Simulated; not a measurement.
Reaction (ligand exchange at the Se–Zn bond): `[CH3][Zn][Se]C` + `[SiH3][SeH]` → `C[Se][Se][SiH3]` + `[CH3][ZnH]`

Calculated with an electronic-structure code (gas phase, PBE0-D4/def2-TZVP geometries, no zero-point term in ΔE). CCSD(T)/CBS is the MP2 limit (def2-TZVPP, def2-QZVPP) plus CCSD(T) − MP2 in def2-TZVPP, frozen cores. Functionals use def2-TZVPP. B3LYP here is the variant with VWN-RPA as its local correlation; programs differ in this. For Se outer-core shells are correlated without core-valence functions, which leaves a few kJ/mol of doubt a bond. Scalar relativity is left out up to krypton. Each species was taken in one conformer, which may not be the lowest.

| level | ΔE (kcal/mol) |
| --- | --- |
| revPBE-D4 | 16.5 |
| B3LYP | 21.1 |
| HF/def2-QZVPP | 25.7 |
| SCS-MP2/def2-QZVPP | 21.4 |

(1) What does CCSD(T)/CBS give? (An estimate is asked.)

Largest T1 diagnostic among the species: 0.014.

Answers

(1) The calculation gave: +22.0 kcal/mol. The listed levels differ from it by -5.5, -0.9, 3.7, -0.6 kcal/mol.

Leaving LDA and LC-ωPBE aside and taking each functional with its dispersion term where it has one, the values, not all of them listed here, spread over 5.4 kcal/mol, from revPBE-D4 to PBE-QIDH. At CCSD(T), def2-SVP lies +2.0 kcal/mol from the extrapolated value and def2-TZVPP −1.2 kcal/mol.

CCSD(T)/CBS has its own doubt, a few kJ/mol and more with outer-core shells, so smaller differences from it don't rank the levels.

Wall times of runs on species here (6 to 10 atoms): revPBE-D4/def2-TZVPP single point (4 runs), 0.75 to 2.3 s each; CCSD(T)/def2-TZVPP single point (2 runs), 10 s to 4.2 min each. They ran on 2 to 4 threads of Arm Neoverse V2 or Intel Xeon Platinum 8581C (where recorded). Some hosts were shared, and the program was a development build.
